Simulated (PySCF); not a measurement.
# Name the molecule from its bond curve

A diatomic of charge 0 contains At. Its singlet curve at PBE0 in a double-zeta basis (scalar-relativistic core potentials, PySCF), in eV from the separated fragments:

```csv
R (Å),E (eV)
2.427,-2.536
2.540,-2.806
2.653,-2.952
2.737,-3.003
2.822,-3.016
2.907,-3.000
3.019,-2.946
3.161,-2.842
3.330,-2.684
3.556,-2.448
```

The fit gives ωe = 231 cm⁻¹ and the rotational constant Bₑ = 0.1027 cm⁻¹.

Question: Which atom is the partner?

Answer: The minimum lies at 2.814 Å, so the reduced mass is 16.8576 u Å² cm⁻¹/(Bₑ·Re²) = 20.73 u. With At at 209.99 u the partner weighs about 23.0 u: Na. The molecule is NaAt.

Spin–orbit coupling is left out, which matters for elements this heavy, above all for dissociation energies.
